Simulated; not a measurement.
Dispersion coefficients C6 (hartree bohr^6) between ground-configuration atoms and ions, from the Casimir-Polder integral (3/pi) of alpha_A(iw) alpha_B(iw). All-electron calculation, scalar-relativistic Kohn-Sham, PBE, spin-unpolarised, spherical densities, finite nucleus; Fermi nuclear charge, rms radius of each element as measured or else 0.836 A^(1/3) + 0.57 fm. Program: a radial shooting solver on a logarithmic mesh with Libxc functionals. Response by self-consistent Sternheimer equations with the Hartree and adiabatic LDA kernel, the relativistic mass of each level held fixed and spin-orbit coupling left out. For heavy and open-shell atoms this level of theory can miss by tens of per cent.

C6       Er+    Ho2+      Ra     Sb+     Eu+      Be3+    Pm+
Er+    484.2
Ho2+   119.9   43.96
Ra      1442   312.4    4497
Sb+    302.7   90.77   836.5   214.5
Eu+    568.4   137.2    1711   349.6   668.8
Be3+  0.4303  0.2207  0.9683  0.3582  0.4796  0.001836
Pm+    608.2   145.2    1839   371.5   716.5    0.5017  768.0

Static polarisabilities (bohr^3): Er+ ([Xe] 4f12 6s1) 61.08, Ho2+ ([Xe] 4f11) 8.836, Ra ([Rn] 7s2) 231.7, Sb+ ([Kr] 4d10 5s2 5p2) 25.95, Eu+ ([Xe] 4f7 6s1) 76.26, Be3+ (1s1) 0.01953, Pm+ ([Xe] 4f5 6s1) 84.15. The combination rule 2 Ca Cb / ((alpha_b/alpha_a) Ca + (alpha_a/alpha_b) Cb) gives 0.1740 for Ho2+-Be3+, against 0.2207 from the integral.

Cost: 7 timed runs behind this took 0.11 to 1.9 s of wall time each (median 1.5 s), on one thread (processor not recorded).
